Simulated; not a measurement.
Reactions of CH6BFOSSi (`C[Si](O)(S)BF`).

Program: an electronic-structure code. Geometries: PBE0-D4/def2-TZVP. ΔE: electronic, gas phase. CBS: MP2 limit from def2 TZ/QZ plus the TZ coupled-cluster correction, frozen cores. This one scheme is used for every species. One conformer a species, not always the lowest. Close contacts that the SMILES don't draw, and that count in the energies: S···Al 2.50 Å in `C[Si](O)([AlH2])S`.

(1) Order these by ΔE at CCSD(T)/CBS, lowest first. (An estimate is asked.)
A. `C[Si](O)(S)BF` + `[OH][AlH2]` → `OBF` + `C[Si](O)([AlH2])S`
B. `C[Si](O)(S)BF` + `CC(C)=CCl` → `CC(C)=CBF` + `C[Si](O)(S)Cl`
C. `C[Si](O)(S)BF` + NH₃ → `NBF` + `C[SiH](O)S`
D. `C[Si](O)(S)BF` + `N[SiH3]` → `NBF` + `C[Si](O)([SiH3])S`
E. `C[Si](O)(S)BF` + `B[SiH2]O` → `B[SiH2]OBF` + `C[SiH](O)S`
F. `C[Si](O)(S)BF` + `[AlH2][SiH3]` → `C[Si](O)([SiH3])S` + `F[BH][AlH2]`
G. `C[Si](O)(S)BF` + `NC[SiH3]` → `C[SiH](O)S` + `NC[SiH2]BF`
H. `C[Si](O)(S)BF` + `FCCl` → `FBC(F)Cl` + `C[SiH](O)S`

Largest T1 diagnostic: 0.014, for `F[BH][AlH2]`.

Answers

(1) B (-2.39 eV), E (-1.95 eV), C (-1.73 eV), D (-1.26 eV), A (-0.46 eV), H (-0.32 eV), G (-0.03 eV), F (+0.20 eV).

Wall times of runs on species here: PBE0-D4/def2-TZVP vibrational analysis (14 runs), 7.5 s to 3.7 min each. They ran on 2 to 4 threads of various AMD EPYC and Arm Neoverse processors (where recorded). Some shared hosts; development build.
